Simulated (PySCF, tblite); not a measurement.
Isomers of C5H13OPSSi. All values are computed: GFN2-xTB (tblite) harmonic vibrations without scaling, gas phase. The method is semi-empirical: single wavenumbers can be off by several per cent or more. Modes of hydrogen on phosphorus and silicon can be 10 to 20 % off. One conformer each.

Electronic energies: PBE0/pcSseg-1 single points on the GFN2-xTB geometries (PySCF, gas phase).

| SMILES | electronic energy, lowest = 0 (kcal/mol) |
| --- | --- |
| O=P1(C[SiH3])CCSCC1 | 22.5 |
| CO[Si@H]1CC[P@@H](=S)CC1 | 0.0 |
| CC[P@](=S)(C[SiH3])C(C)=O | 29.6 |
| [SiH3]CP1(=S)CCOCC1 | 26.8 |

Q: How do GFN2-xTB zero-point energies change the relative energies?

A: 
```
                   SMILES  ZPE (kcal/mol)  of it from modes above 1550 cm⁻¹  electronic (kcal/mol)  with ZPE, lowest = 0 (kcal/mol)  lowest mode (cm⁻¹)  rings
 CO[Si@H]1CC[P@@H](=S)CC1           107.5                              52.8                    0.0                              0.0                  34      1
      O=P1(C[SiH3])CCSCC1           104.6                              52.2                   22.5                             19.6                  35      1
      [SiH3]CP1(=S)CCOCC1           105.2                              51.9                   26.8                             24.5                  33      1
CC[P@](=S)(C[SiH3])C(C)=O           103.5                              55.0                   29.6                             25.6                  52      0
```

The zero-point energies span 4.0 kcal/mol, from `CC[P@](=S)(C[SiH3])C(C)=O` to `CO[Si@H]1CC[P@@H](=S)CC1`. The order is unchanged.

Q: And how do the electronic energies of GFN2-xTB itself compare?

A: `CO[Si@H]1CC[P@@H](=S)CC1` 0.0; `O=P1(C[SiH3])CCSCC1` 4.6; `[SiH3]CP1(=S)CCOCC1` 22.2; `CC[P@](=S)(C[SiH3])C(C)=O` 32.5 kcal/mol, lowest = 0. Against the energies above, taken from the same isomer `CO[Si@H]1CC[P@@H](=S)CC1`, the largest difference is 17.9 kcal/mol.

Q: What do entropy and thermal enthalpy add at 298.15 K and 1 bar (rigid rotor, harmonic oscillator, one conformer each)?

A: 
```
                   SMILES  point group  symmetry number  S (cal/(mol K))  H − H(0) (kcal/mol)  ZPE + H − H(0) − TS (kcal/mol)
 CO[Si@H]1CC[P@@H](=S)CC1           C1                1            110.4                 8.24                            82.8
      O=P1(C[SiH3])CCSCC1           C1                1            107.7                 8.08                            80.6
      [SiH3]CP1(=S)CCOCC1           C1                1            107.6                 8.01                            81.1
CC[P@](=S)(C[SiH3])C(C)=O           C1                1            116.6                 9.23                            78.0
```

Wall time of the runs with 22 atoms in the input, where recorded: PBE0/pcSseg-1 NMR shielding in PySCF (4 runs), 45 s to 3.8 min each. They ran on one thread of Arm Neoverse V1 (where recorded). The times give a sense of scale. Some hosts were shared, so the times are rough.
